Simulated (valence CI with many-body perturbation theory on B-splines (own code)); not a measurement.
## E1 line list for Fl XXXIII

Level of theory: valence CI with perturbative core correlation (CI+MBPT): four valence electrons over a frozen Dirac-Fock core [Xe] 4f14 5d10, radial functions for each j: 8 s, 8 p, 9 d, 9 f, 6 g, 3 h, 2 i, with the one-electron correlation potential Σ1, the two-electron term Σ2, the three-electron term Σ3, Breit, model QED; selected CI, second order for the rest (own B-spline code, finite nucleus).

No measured spectrum was set against this ion. As an estimate, large intervals hold to a few tenths of a per cent, small ones and those within an open d or f shell to about a per cent. Core correlation moves these levels by up to 15000 cm⁻¹, and in measured spectra 5 to 20 % of such shifts remained as error; rates that hang on mixing are uncertain with them. The start configuration was taken from a lighter ion of the sequence.

Lines 1 to 50 of 141 in falling wavelength, among levels below 211800 cm⁻¹, chosen from the strongest by gf and those to the six lowest levels. Wavelengths and rates use the calculated energies. Electric multipoles are in the length gauge, E1 and E2 with the static RPA response of the core. Weak lines are less certain than strong ones. Lines between different terms over intervals too small for the method are left out, as are lines whose strength nearly cancels. Where a level lies close to another of its J and parity, the split of strength between their lines is uncertain. The highest levels of a list are the least certain.

Levels are named by their leading jj configuration (3d3/2^4 stands for four electrons in 3d with j = 3/2), which in mixed levels can hold well under half, so a name can repeat and another be missing. Letters in brackets count levels of one name in rising energy.

```
λ vac (Å)                       Upper                       Lower   A (s⁻¹)  log gf  Branch %
    19630     (5f5/2^3 5f7/2) J=2 [c]        (5f5/2^3 6s) J=2 [a]  2.57e+00   -6.13       0.1
    16960  (5f5/2^2 5f7/2 6s) J=5 [b]   (5f5/2^2 5f7/2^2) J=5 [c]  3.13e+00   -5.83       0.0
    15570  (5f5/2^2 5f7/2 6s) J=5 [b]   (5f5/2^2 5f7/2^2) J=6 [d]  6.64e+00   -5.58       0.0
    10670   (5f5/2^2 5f7/2^2) J=4 [d]  (5f5/2^2 5f7/2 6s) J=5 [a]  4.22e+00   -6.19       0.0
    10230   (5f5/2^2 5f7/2^2) J=3 [a]        (5f5/2^3 6s) J=2 [b]  5.83e+00   -6.19       0.0
     7836   (5f5/2^2 5f7/2^2) J=6 [d]  (5f5/2^2 5f7/2 6s) J=5 [a]  6.14e+01   -5.13       0.7
     6893   (5f5/2^2 5f7/2^2) J=6 [d]      (5f5/2^2 5f7/2 6s) J=6  1.77e+01   -5.79       0.2
     6852            (5f5/2^3 6s) J=3     (5f5/2^3 5f7/2) J=3 [c]  2.46e+01   -5.92       0.0
     6728            (5f5/2^3 6s) J=3     (5f5/2^3 5f7/2) J=2 [c]  1.53e+01   -6.14       0.0
     6278   (5f5/2^2 5f7/2^2) J=2 [c]            (5f5/2^3 6s) J=3  8.44e+01   -5.60       0.5
     6069  (5f5/2^2 5f7/2 6s) J=5 [b]   (5f5/2^2 5f7/2^2) J=6 [c]  2.58e+01   -5.80       0.0
     5225   (5f5/2^2 5f7/2^2) J=5 [d]      (5f5/2^2 5f7/2 6s) J=6  3.02e+01   -5.87       0.5
     5073      (5f5/2^2 5f7/2 6s) J=4   (5f5/2^2 5f7/2^2) J=5 [b]  5.07e+01   -5.75       0.0
     4966   (5f5/2^2 5f7/2^2) J=2 [a]        (5f5/2^3 6s) J=2 [a]  4.02e+01   -6.13       0.2
     4829     (5f5/2^3 5f7/2) J=6 [b]            (5f5/2^3 6s) J=5  3.92e+01   -5.75       0.9
     4760   (5f5/2^2 5f7/2^2) J=3 [b]            (5f5/2^3 6s) J=3  3.23e+01   -6.11       0.5
     4731  (5f5/2^2 5f7/2 6s) J=5 [b]   (5f5/2^2 5f7/2^2) J=4 [c]  2.67e+01   -6.01       0.0
     4592   (5f5/2^2 5f7/2^2) J=3 [a]        (5f5/2^3 6s) J=2 [a]  3.22e+01   -6.15       0.2
     4187   (5f5/2^2 5f7/2^2) J=2 [c]        (5f5/2^3 6s) J=2 [b]  4.29e+02   -5.25       2.3
     4037      (5f5/2^2 5f7/2 6s) J=3   (5f5/2^2 5f7/2^2) J=2 [c]  4.04e+01   -6.16       0.0
     3917   (5f5/2^2 5f7/2^2) J=2 [a]            (5f5/2^3 6s) J=1  1.87e+02   -5.67       1.2
     3837       (5f5/2^2 5f7/2^2) J=1        (5f5/2^3 6s) J=2 [a]  5.55e+02   -5.43       5.1
     3769            (5f5/2^3 6s) J=3     (5f5/2^3 5f7/2) J=4 [c]  6.85e+01   -5.99       0.0
     3575     (5f5/2^3 5f7/2) J=5 [c]            (5f5/2^3 6s) J=5  8.54e+01   -5.74       6.5
     3541            (5f5/2^3 6s) J=4     (5f5/2^3 5f7/2) J=4 [a]  7.51e+01   -5.90       0.5
     3453   (5f5/2^2 5f7/2^2) J=3 [b]        (5f5/2^3 6s) J=2 [b]  1.77e+02   -5.66       2.7
     3130   (5f5/2^2 5f7/2^2) J=4 [d]            (5f5/2^3 6s) J=3  7.62e+01   -6.00       0.5
     3129      (5f5/2^2 5f7/2 6s) J=2   (5f5/2^2 5f7/2^2) J=2 [b]  1.19e+02   -6.06       0.1
     2972      (5f5/2^2 5f7/2 6s) J=7   (5f5/2^2 5f7/2^2) J=8 [b]  7.04e+01   -5.85       0.3
     2968      (5f5/2^2 5f7/2 6s) J=2       (5f5/2^2 5f7/2^2) J=1  1.22e+02   -6.10       0.1
     2787   (5f5/2^2 5f7/2^2) J=2 [c]        (5f5/2^3 6s) J=2 [a]  9.03e+02   -5.28       4.9
     2755      (5f5/2^2 5f7/2 6s) J=6     (5f5/2^3 5f7/2) J=5 [c]  1.56e+02   -5.64       1.2
     2595      (5f5/2^2 5f7/2 6s) J=4   (5f5/2^2 5f7/2^2) J=4 [a]  2.16e+02   -5.71       0.2
     2573            (5f5/2^3 6s) J=1     (5f5/2^3 5f7/2) J=2 [b]  6.11e+02   -5.74       0.2
     2572      (5f5/2^2 5f7/2 6s) J=3   (5f5/2^2 5f7/2^2) J=3 [a]  1.82e+02   -5.90       0.1
     2461      (5f5/2^2 5f7/2 6s) J=6   (5f5/2^2 5f7/2^2) J=6 [a]  4.38e+02   -5.29       3.3
     2431            (5f5/2^3 6s) J=4     (5f5/2^3 5f7/2) J=5 [a]  3.04e-01   -8.62       0.0
     2423            (5f5/2^3 6s) J=5     (5f5/2^3 5f7/2) J=4 [a]  7.40e+01   -6.14       1.9
     2423   (5f5/2^2 5f7/2^2) J=2 [c]            (5f5/2^3 6s) J=1  2.36e+03   -4.98      12.9
     2374   (5f5/2^2 5f7/2^2) J=4 [e]            (5f5/2^3 6s) J=3  1.04e+02   -6.10       0.4
     2361   (5f5/2^2 5f7/2^2) J=3 [c]            (5f5/2^3 6s) J=3  1.69e+03   -5.00      15.7
     2360  (5f5/2^2 5f7/2 6s) J=5 [a]   (5f5/2^2 5f7/2^2) J=6 [a]  5.88e+02   -5.27       1.9
     2353  (5f5/2^2 5f7/2 6s) J=5 [b]   (5f5/2^2 5f7/2^2) J=5 [a]  4.24e+02   -5.41       0.4
     2342   (5f5/2^2 5f7/2^2) J=5 [a]            (5f5/2^3 6s) J=5  1.22e+02   -5.96       0.8
     2332   (5f5/2^2 5f7/2^2) J=3 [d]            (5f5/2^3 6s) J=3  6.72e+02   -5.42       5.8
     2295      (5f5/2^2 5f7/2 6s) J=6     (5f5/2^3 5f7/2) J=6 [b]  6.57e+02   -5.17       5.0
     2264            (5f5/2^3 6s) J=3     (5f5/2^3 5f7/2) J=4 [b]  6.64e+02   -5.45       0.4
     2207  (5f5/2^2 5f7/2 6s) J=5 [a]     (5f5/2^3 5f7/2) J=6 [b]  4.25e+03   -4.47      14.0
     2099            (5f5/2^3 6s) J=1     (5f5/2^3 5f7/2) J=2 [a]  4.56e+03   -5.04       1.2
     1997      (5f5/2^2 5f7/2 6s) J=4     (5f5/2^3 5f7/2) J=3 [c]  1.03e+03   -5.26       1.0
```

Timing: the calculation behind this took 7.2 min of wall time on one thread of Arm Neoverse V1. The host was shared, so the time is rough.
